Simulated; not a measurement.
Program: an electronic-structure code. Geometries: PBE0-D4/def2-TZVP. ΔE: electronic, gas phase. CCSD(T)/CBS is the MP2 limit (def2-TZVPP, def2-QZVPP) plus CCSD(T) − MP2 in def2-TZVPP, frozen cores. Functionals use def2-TZVPP. HSE06 is defined as in plane-wave codes. For Mg outer-core shells are correlated without core-valence functions, which leaves a few kJ/mol of doubt a bond. One conformer a species, not always the lowest.

Consider the ligand exchange at the Si–O bond: `[CH3][Mg][O][SiH3]` + `C=CCN` → `C=CCN[SiH3]` + `[CH3][Mg][OH]`.

```
   level  ΔE (kcal/mol)
HSE06-D4           15.9
 ωB97M-V           16.4
```

(1) What does CCSD(T)/CBS give? (Estimate.)

Largest T1 diagnostic among the species: 0.011.

Answers

(1) The calculation gave: +17.7 kcal/mol. The listed levels differ from it by -1.8, -1.3 kcal/mol.

In def2-TZVPP, CCSD(T) changes the Hartree–Fock value by −2.9 kcal/mol (the triples alone add −0.4 kcal/mol) and MP2 changes it by −3.6 kcal/mol. From PBE to PBE0 (25 % exact exchange), in def2-TZVPP and without D4, ΔE moves by +0.8 kcal/mol. The D4 term adds −1.3 kcal/mol with B3LYP and −0.8 kcal/mol with PBE0; it sums over pairs of atoms, weighted by their polarisabilities, and B3LYP, whose exchange is more repulsive, gets the larger term.

B3LYP here is the variant with VWN-RPA as its local correlation; programs differ in this.

CCSD(T)/CBS has its own doubt, a few kJ/mol and more with outer-core shells, so smaller differences from it don't rank the levels.

Wall times of runs on species here (7 to 14 atoms): PBE0-D4/def2-TZVPP single point (4 runs), 0.7 to 4.2 s each; B97M-V/def2-TZVPP single point (4 runs), 2.2 to 13 s each; MP2/def2-QZVPP single point (4 runs), 3.4 to 49 s each; PBE0-D4/def2-TZVP vibrational analysis (4 runs), 21 s to 4.2 min each. They ran on 2 to 4 threads of Arm Neoverse V2 (where recorded). Some hosts were shared with other jobs. The program was a development build.
